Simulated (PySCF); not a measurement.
# Magnetic susceptibility: `C#CCC[C@H](C)N=C`, C7H11N

Geometry (Å), atoms numbered from 1 in this order:
```xyz
19

C     2.585    1.762    0.224
C     1.992    0.992   -0.474
C     1.265    0.048   -1.299
C     0.529   -0.996   -0.453
C    -0.550   -0.367    0.438
C    -1.150   -1.419    1.370
N    -1.601    0.125   -0.409
C    -1.903    1.337   -0.406
H     3.111    2.440    0.827
H     1.973   -0.454   -1.964
H     0.544    0.594   -1.915
H     1.246   -1.522    0.181
H     0.051   -1.719   -1.116
H    -0.095    0.443    1.038
H    -0.371   -1.861    1.986
H    -1.897   -0.966    2.019
H    -1.629   -2.199    0.784
H    -1.413    2.097    0.217
H    -2.698    1.675   -1.055
```

Method used: PySCF 2.14.0, GIAO wB97X-D/pcSseg-1 magnetisability, rotational g tensor and spin-rotation constants, non-relativistic, gas phase. Geometry: GFN2-xTB.

**Question.** How diamagnetic is it, and how anisotropic?

**Answer.** Isotropic -1289 × 10⁻³⁰ J/T², or -77.6 × 10⁻⁶ cm³/mol; principal values -1403, -1314, -1150 × 10⁻³⁰ J/T², anisotropy 222 × 10⁻³⁰ J/T² (root of half the summed squared differences of the principal values). The susceptibility is in cgs units.

**Question.** Split it along the inertial axes a, b, c into diamagnetic and paramagnetic parts about the centre of mass, with the quadrupole moment.

**Answer.** 
```
axis  χ (10⁻⁶ cm³/mol)  diamagnetic (10⁻⁶ cm³/mol)  paramagnetic (10⁻⁶ cm³/mol)  summed x² of all electrons (Å²)  quadrupole Θ (D Å)
   a             -83.2                      -553.5                        470.3                            184.9               -6.24
   b             -69.8                      -992.6                        922.8                             81.4               +3.91
   c             -79.9                     -1130.1                       1050.2                             49.0               +2.33
```
Anisotropies 2χaa − χbb − χcc = -16.6 and 2χbb − χaa − χcc = +23.6 × 10⁻⁶ cm³/mol. Θ is traceless in Buckingham's convention.

**Question.** And the rotational g tensor?

**Answer.** 
```
axis  rotational constant (GHz)        g  nuclear part  electronic part
   a                     2.8570  -0.0002        0.6311          -0.6313
   b                     1.3576  -0.0124        0.5761          -0.5886
   c                     1.1799  -0.0047        0.5775          -0.5821
```
Asymmetric top; isotopes 12C, 1H, 14N; no vibrational averaging.

Run time: the PySCF run behind this (19 atoms in its input) took 53 s (wall time) on one thread of Intel Xeon Platinum 8488C, with a peak memory of 0.9 GiB. The host was shared, so the time is rough.
